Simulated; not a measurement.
A set of 12 reactions (group exchange), with CCSD(T)/CBS values in kJ/mol:

```csv
reaction,ΔE
`O[SiH](S)CCl` + `N=CC[SiH3]` → `O[SiH]([SiH3])CCl` + `N=CCS`,123.2
`[CH3][In]([Cl])[SeH]` + `O[SiH2]F` → `O[SiH](F)[SeH]` + `[CH3][InH][Cl]`,51.7
`[SiH3][SiH2][GeH3]` + CH₃NH₂ → `NC[SiH2][GeH3]` + SiH₄,20.8
`CB/C(F)=C\O` + `CC#CCC` → `CBCC#CC` + `C/C(F)=C\O`,14.3
`[F][AlH][CH2][SiH2]S` + `CCl` → `[SiH3]S` + `[F][AlH][CH2]CCl`,93.9
`C=CB(F)CC` + `CC` → `CCB(F)CC` + `C=C`,18.1
`[CH3][SnH2][AlH2]` + SiH₄ → `[CH3][SnH2][SiH3]` + `[AlH3]`,16.4
`N#CC[SeH]` + `C1OCS1` → `[SeH]C1OCS1` + `CC#N`,-34.8
`[CH3][Al]([Cl])[Br]` + `CCC(C)CS` → `[SH][Al]([Cl])[Br]` + `CCC(C)CC`,-104.9
`[SiH3][O][Sn][O][SiH3]` + `F/C=C/Br` → `[F][Sn][O][SiH3]` + `[SiH3]O/C=C\Br`,-36.3
`B[SiH2]C(B)F` + `C[O][AlH2]` → `[BH2][AlH][O]C` + `BC(F)[SiH3]`,14.2
`OB(S)[SiH2][SiH3]` + `FC[SiH3]` → `FC([SiH3])[SiH2][SiH3]` + `OBS`,0.6
```

Gas-phase electronic energies from the program, PBE0-D4/def2-TZVP geometries. CCSD(T)/CBS is the MP2 limit (def2-TZVPP, def2-QZVPP) plus CCSD(T) − MP2 in def2-TZVPP, frozen cores. This one scheme is used for every species. Double bonds are as drawn, so ΔE can hold a change between cis and trans. DFT in def2-TZVPP. B3LYP here is the variant with VWN-RPA as its local correlation; programs differ in this. Elements past krypton have def2 core potentials. For Br, Ge, In, Se, Sn outer-core shells are correlated without core-valence functions, which leaves a few kJ/mol of doubt a bond. Scalar relativity is left out up to krypton. One conformer a species, not always the lowest. Close contacts that the SMILES don't draw, and that count in the energies: S···Al 2.56 Å in `[F][AlH][CH2][SiH2]S`; F···B 1.87 Å in `B[SiH2]C(B)F`.

(1) Give the mean, mean absolute and largest difference (level minus CCSD(T)/CBS, kJ/mol) for: PBE-D4, r2SCAN-D4, PBE0-D4, B3LYP-D4, ωB97M-V, B2PLYP, PBE, B3LYP, HF/def2-TZVPP, MP2/def2-TZVPP, CCSD/def2-TZVPP, HF/def2-QZVPP, HF/CBS(def2), MP2/CBS(def2). (Estimate.)

The largest T1 diagnostic in the set is 0.016, for `[F][Sn][O][SiH3]` (customary mark 0.02).

CCSD(T)/CBS is a level of theory with its own doubt, and the functionals carry their triple-zeta basis error, so these figures describe this set and don't rank the functionals.

Answers

(1) The program gave:
| level | mean | mean absolute | largest |
| --- | --- | --- | --- |
| PBE-D4 | 1.0 | 6.4 | 15.4 |
| r2SCAN-D4 | 1.1 | 4.1 | 11.5 |
| PBE0-D4 | 0.9 | 4.2 | 9.1 |
| B3LYP-D4 | -0.2 | 2.4 | 6.1 |
| ωB97M-V | 0.1 | 3.7 | -8.8 |
| B2PLYP | 0.2 | 2.6 | -7.8 |
| PBE | 1.0 | 6.6 | -12.8 |
| B3LYP | -0.2 | 5.4 | -13.8 |
| HF/def2-TZVPP | -2.3 | 9.7 | -40.9 |
| MP2/def2-TZVPP | 0.7 | 3.0 | 9.0 |
| CCSD/def2-TZVPP | -0.4 | 2.6 | -7.2 |
| HF/def2-QZVPP | -2.6 | 9.7 | -41.3 |
| HF/CBS(def2) | -2.6 | 9.7 | -41.3 |
| MP2/CBS(def2) | 0.3 | 3.9 | 10.7 |

Wall times of runs on species here (4 to 20 atoms): PBE-D4/def2-TZVPP single point (47 runs), 0.4 to 12 s each on 2 to 4 threads, plus one NVIDIA H100 GPU for 4 of the runs; B3LYP-D4/def2-TZVPP single point (47 runs), 0.5 to 15 s each on 2 to 4 threads, plus one NVIDIA H100 GPU for 4 of the runs; CCSD(T)/def2-QZVPP single point (7 runs), 4.9 s to 4.8 min each on 2 to 4 threads, plus one NVIDIA H100 GPU for 2 of the runs; PBE0-D4/def2-TZVP vibrational analysis (32 runs), 6 s to 3.4 min each on 2 to 4 threads, plus one NVIDIA H100 GPU for one of the runs. They ran on various AMD EPYC, Arm Neoverse and Intel Xeon processors (where recorded). Some hosts and some GPUs were shared, and the program was a development build.
